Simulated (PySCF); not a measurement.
Work out the structure from these simulated measurements.

Elements present: C, H, O and Si. Monoisotopic mass: 90.0137 u.

| Quantity | Value |
| --- | --- |
| UV, strongest line | among the 10 lowest singlet transitions: S6 at 8.13 eV (153 nm, f = 0.067) [TDDFT PBE0/def2-SVPD] |
| 13C NMR | chemical shifts (computed TMS as zero) by class: 183.9 (1 C), 22.4 (1 C) ppm [GIAO B3LYP/pcSseg-2] |
| 1H NMR | chemical shifts (computed TMS as zero) by class: 4.74 (3 H), 2.05 (3 H) ppm [GIAO B3LYP/pcSseg-2] |
| XPS | Si2p3/2 107.8, C1s 291.5, C1s 294.9, O1s 537.9, O1s 539.0, Si1s 1847.7 eV [ΔSCF SCAN, pcX-2 on the ionised atom, pcseg-1 elsewhere, spin-free X2C, 2p3/2 from a spin–orbit splitting computed afterwards within the 2p shell] |
| Valence photoelectron | vertical ionisation energy: 10.57 eV [ΔSCF PBE0/def2-SVPD] |
| Triplet | lowest triplet excitation (Tamm–Dancoff): 5.32 eV [TDA PBE0/def2-SVPD] |
| NMR, other nuclei | isotropic shieldings of nuclei other than C and H, by class: -129 (1 O), 121 (1 O), 368 (1 Si) ppm [GIAO B3LYP/pcSseg-2] |
| Rotational structure | rotational constants A, B, C: 9.986, 2.559, 2.116 GHz [PBE0-D3(BJ)/def2-SVP] |
| UV, first state | lowest singlet excitation: 5.86 eV (212 nm, f = 0.001) [TDDFT PBE0/def2-SVPD] |

The electronic properties come from PySCF, for the isolated species, density fitting. Levels stand in brackets. Geometry: PBE0-D3(BJ)/def2-SVP, one conformer, isolated molecule. NMR classes are plain means over equivalent atoms (diastereotopic ones count apart unless rotation or inversion swaps them), as if these changed places fast.

Task: Which formula fits the mass and the elements?

Result: C2H6O2Si (calculated 90.0137). No other formula that holds each of these elements comes within 0.0003 u with a fitting electron parity and a possible valence count.

Task: Give a SMILES that accounts for the data.

Result: Numbering: `[CH3:1][C:2](=[O:3])[O:4][SiH3:5]`. Its formula, C2H6O2Si, gives 1 degree of unsaturation: 0 rings and 1 π bond in the structure found. 2 carbons fall into 2 classes; from least to most shielded: carbonyl carbon [C2] (183.9 ppm), methyl carbon next to a carbonyl [C1] (22.4 ppm). Hydrogen classes from least to most shielded: 3 H on an oxygen-bound silicon, Si5 (4.74 ppm), 3 H on a methyl carbon next to a carbonyl, C1 (2.05 ppm). The other shieldings belong to: -129 ppm, carbonyl oxygen [O3]; 121 ppm, oxygen singly bound to a carbonyl carbon [O4]; 368 ppm, oxygen-bound silicon [Si5]. The core levels belong to: Si2p3/2 107.8 eV, oxygen-bound silicon [Si5]; C1s 291.5 eV, methyl carbon next to a carbonyl [C1]; C1s 294.9 eV, carbonyl carbon [C2]; O1s 537.9 eV, carbonyl oxygen [O3]; O1s 539.0 eV, oxygen singly bound to a carbonyl carbon [O4]; Si1s 1847.7 eV, oxygen-bound silicon [Si5]. The first electron is taken from the HOMO, whose largest Löwdin shares are 0.68 on the carbonyl oxygen, 0.11 on the oxygen singly bound to a carbonyl carbon, 0.08 on the methyl carbon next to a carbonyl and 0.08 on the carbonyl carbon. The optimised geometry has point group Cs and is an asymmetric top. Structure: `[SiH3]OC(=O)C`. Computed isomers that give other values at the same levels: `C=CO[SiH2]O` (core binding energies: Si2p3/2 108.1, C1s 290.0, C1s 292.2, O1s 538.6, O1s 538.9, Si1s 1848.2 eV); `C1CO[SiH2]O1` (core binding energies: Si2p3/2 108.0, C1s 292.5 (×2), O1s 538.2 (×2), Si1s 1847.9 eV); `COC(=O)[SiH3]` (core binding energies: Si2p3/2 107.2, C1s 292.6, C1s 294.1, O1s 537.8, O1s 539.5, Si1s 1846.9 eV). The assignments are read from this structure; whether some other isomer fits the data as well wasn't checked.

Shape of the structure used: `[CH3:1][C:2](=[O:3])[O:4][SiH3:5]`: C1–C2–O4–Si5 180°.

Run times: 7 timed runs behind this (inputs of 11 atoms) took 25 to 62 s of wall time each (median 36 s), on one thread of Arm Neoverse V2 or Intel Xeon Platinum 8488C (where recorded). For example: B3LYP/pcSseg-2 NMR shielding, 36 s; TDDFT PBE0/def2-SVPD, 56 s; PBE0-D3(BJ)/def2-SVP geometry optimisation, 62 s. This isn't a like-for-like benchmark. Some hosts were shared, so the times are rough.
